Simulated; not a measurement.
Several settings on one geometry of Al(NHMe2)H3 (C₂H₁₀AlN) (that of the charge 0 singlet, r2SCAN-D4/def2-SVP). The program on 4 threads of Arm Neoverse V2 on a shared host; times are rough.

Cartesian coordinates in Å:
```
Al 0.1589 0.3066 -1.7988
N 0.1706 0.3141 0.2648
C 0.9573 -0.8084 0.8069
C -1.1995 0.3459 0.8082
H 0.6385 1.1889 0.5222
H 1.9786 -0.7660 0.4043
H 0.4951 -1.7514 0.4794
H 0.9896 -0.7867 1.9099
H -1.1985 0.3962 1.9107
H -1.7347 1.2132 0.3972
H -1.7243 -0.5669 0.4898
H 1.7417 0.3200 -2.0841
H -0.6481 1.6718 -2.0678
H -0.6253 -1.0772 -2.0425
```

Totals from different functionals, basis sets or treatments of relativity can't be compared as stabilities.

HSE06 is defined as in plane-wave codes, on full-range PBE exchange.

The spins typed aren't always the lowest for that charge.

**Question.** Give the basis size and estimate the energy, ⟨S²⟩ and time of these runs.

```csv
run,method,charge,state,further keys
1,UKS HSE06-D4/aug-cc-pVDZ,1,doublet,scf: {lower_state_search: light}; forces asked
2,RKS ωB97X/def2-TZVP,0,singlet,scf: {omitted_lower_state_checks: [starts]}
3,UKS ωB97M-V/def2-SVPD,0,singlet,"fitting: {mean_field: cc-pVTZ-jkfit}; final_grid: {core_spheres: 20, valence_spheres: 16, degree: 47}; scf: {omitted_lower_state_checks: [starts]}"
4,RHF/def2-SVPD,0,singlet,scf: {omitted_lower_state_checks: [starts]}
```

**Answer.** 
```json
{"run": "1", "functions": "186", "energy (Eh)": "-378.7706", "⟨S²⟩": "0.76", "wall time": "23 s"}
{"run": "2", "functions": "190", "energy (Eh)": "-379.4274", "⟨S²⟩": "–", "wall time": "4.9 s"}
{"run": "3", "functions": "164", "energy (Eh)": "-379.1277", "⟨S²⟩": "0.00", "wall time": "7.5 s"}
{"run": "4", "functions": "164", "energy (Eh)": "-377.7568", "⟨S²⟩": "–", "wall time": "0.45 s"}
```
